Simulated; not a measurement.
`BOC(B)O`. Charge 0, multiplicity 1.

```xyz
11

B    -0.012    0.584   -1.568
O    -0.191   -0.370   -0.623
C    -0.412   -0.140    0.871
B     0.694   -1.201    0.599
O    -0.102    1.111    1.283
H     0.436    0.226   -2.615
H    -0.341    1.713   -1.345
H    -1.446   -0.434    1.051
H     1.827   -0.828    0.580
H     0.407   -2.358    0.578
H    -0.860    1.696    1.189
```

(1) What are the harmonic wavenumbers in cm⁻¹ at PBE0-D4/def2-TZVP (finite differences of forces, unscaled)? (Best estimate.)

(2) Is this a minimum?

(3) Give the ideal-gas thermochemistry at 298.15 K and 1 bar (rigid rotor, harmonic oscillator; point group C1, symmetry number 1).

(4) And at 400, 500, 600, 800 and 1000 K?

Results:

(1) The program gave: 72, 154, 246, 356, 388, 456, 519, 670, 756, 820, 966, 999, 1030, 1038, 1125, 1190, 1201, 1252, 1304, 1349, 1474, 2580, 2598, 2684, 2691, 3121, 3824.

(2) Yes, all 27 modes are real.

(3) Zero-point energy 208.5 kJ/mol; H(298) − E = 227.9 kJ/mol; entropy 323.7 J/(mol·K), of which translation 162.1, rotation 105.5, vibration 56.1; G(298) − E = 131.4 kJ/mol. Modes under 100 cm⁻¹ are hindered rotations or soft bends, so the harmonic entropy is rough.

(4) 
```csv
T (K),H − E (kJ/mol),S (J/mol/K),G − E (kJ/mol)
400,239.4,356.7,96.7
500,252.8,386.7,59.5
600,268.0,414.3,19.4
800,302.4,463.6,-68.5
1000,340.7,506.3,-165.6
```

Wall times of runs on this molecule (11 atoms): PBE0-D4/def2-TZVP relaxation, 94 s; PBE0-D4/def2-TZVP vibrational analysis, 1.9 min. They ran on 4 threads of Arm Neoverse V1. The hosts were shared with other jobs. The program was a development build.
